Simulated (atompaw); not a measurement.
**Ac PAW (atompaw): all-electron and pseudo phase curves**

Ac, PAW, made with atompaw 4.2.0.5 (LDA (PW92), scalar-relativistic). Core [Xe] 4f14 5d10, reference 5f0 6s2 6p6 6d1 7s0 7p0 (charge +2). Waves: 6s (bound): rc 2.30 bohr; 7s (bound, empty): rc 3.00 bohr; 6p (bound): rc 3.00 bohr; 7p (bound, empty): rc 3.00 bohr; 6d (bound): rc 3.00 bohr; 6d channel at 2.25 Ry: rc 3.00 bohr; 5f (bound, empty): rc 3.00 bohr; 5f channel at 0.1 Ry: rc 1.60 bohr. Local part: bessel scheme, radius 2.00 bohr. Core correction: smooth core density matched at 2.15 bohr. Augmentation charge: gaussian compensation charge, radius 2.85 bohr; PAW radius 3.00 bohr; waves and projectors: custom polynom2 7 10 vanderbiltortho.

The phase is arctan(r·u′/u) with u = r·R(r), unwrapped; energies in Ry, scanned from -6 to 5 Ry. A pole is an energy at which the radial function vanishes at the test radius. The pseudo phase is shifted by a multiple of π to meet the all-electron one at the reference energy, and phase errors are pseudo minus all-electron; the curves can meet again beyond the range given. Levels narrower than the energy grid can be missing from the lists of poles.

Question: For each channel, where are the poles, and over which energies does the pseudopotential scatter like the atom?

Answer:

```
channel  radius (bohr)  reference energy (Ry)  poles, all-electron  poles, pseudo  unbroken range about the reference energy with phases within 0.05 rad  phase error 1 Ry above the reference energy (rad)
      s           3.01                  -1.04          -3.82, 2.10    -3.82, 0.47                                                             below -0.7                                             -0.160
      p           3.01                  -0.71          -2.05, 3.88    -2.05, 3.08                                                              below 2.9                                             -0.006
      d           3.01                  -1.00                 0.21           0.21                                                        the whole range                                             +0.000
      f           3.01                  -0.91          -0.68, 3.39    -0.68, 4.85                                                              below 0.8                                             +0.000
```

Phases in the d channel:

```csv
E (Ry),all-electron,pseudo
-6.00,1.417,1.417
-5.52,1.408,1.408
-5.04,1.397,1.397
-4.56,1.384,1.385
-4.08,1.368,1.368
-3.60,1.346,1.346
-3.12,1.315,1.316
-2.64,1.268,1.268
-2.16,1.182,1.182
-1.68,0.973,0.973
-1.20,0.080,0.080
-0.72,-1.166,-1.166
-0.24,-1.460,-1.459
0.24,-1.576,-1.575
0.72,-1.650,-1.650
1.20,-1.718,-1.717
1.68,-1.800,-1.800
2.16,-1.940,-1.940
2.64,-2.302,-2.302
3.12,-3.474,-3.477
3.60,-4.240,-4.245
4.08,-4.462,-4.467
4.56,-4.559,-4.566
```

Timing: the atompaw run behind this took 11 s (wall time) on one thread (processor not recorded).
